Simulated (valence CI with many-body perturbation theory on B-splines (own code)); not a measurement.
Fm26+: calculated level list

Computed by configuration interaction combined with many-body perturbation theory (CI+MBPT): six valence electrons over a frozen Dirac-Fock core [Xe] 4f14, radial functions for each j: 7 s, 7 p, 8 d, 6 f, 4 g, 1 h, with the one-electron correlation potential Σ1, the two-electron term Σ2, the three-electron term Σ3, Breit, model QED; selected CI, second order for the rest, scaled by the run's own slope (own B-spline code, finite nucleus).

No measured spectrum was set against this ion. As an estimate, large intervals hold to a few tenths of a per cent, small ones and those within an open d or f shell to about a per cent. Not all symmetries were solved, so the list stops early. Among the levels kept, up to 560 cm⁻¹ of a level comes from second order outside the variational space, and about a tenth of that is noise between levels of different J, which matters for small intervals. Only levels of the ground parity were solved; by the run's estimate the other parity begins above the list, which can be wrong where configurations are misplaced.

Levels 1 to 5 of 5, with energies above the lowest level, (5d3/2^4 5d5/2^2) J=4. "Leading %" is the weight of the configuration and term that name the level; weights of strongly mixed levels are sums over their largest components and can fall short. In the jj column 3d3/2^4 stands for four electrons in 3d with j = 3/2. Lifetimes count E1, E2, E3, M1 and M2 decay at the calculated energies, and are blank where another channel may lead or the interval is too uncertain; long ones can be off by a factor of two.

```tsv
No.	Configuration	Term	J	E (cm⁻¹)	Leading %	Lifetime	Leading jj
1	5d⁶	³F	4	0.0	40		5d3/2^4 5d5/2^2 (97 %)
2	5d⁶	³P	2	14648	38	355 s	5d3/2^4 5d5/2^2 (97 %)
3	5d⁶	³P	0	51186	55	990 ms	5d3/2^4 5d5/2^2 (93 %)
4	5d⁶	⁵D	3	128970	61	17.9 μs	5d3/2^3 5d5/2^3 (97 %)
5	5d⁶	⁵D	4	132840	45	19.3 μs	5d3/2^3 5d5/2^3 (97 %)
```

The ionisation energy to 5d⁵ ⁴P5/2 of the next ion comes out as 750.42 eV (NIST: 749 ± 4 eV (theoretical)). All 5 levels together are meant to be complete up to 138620 cm⁻¹.

The calculation behind this took 37 min on one thread of Intel Xeon at 2.3 GHz. The host was shared with other jobs, which can slow a run.
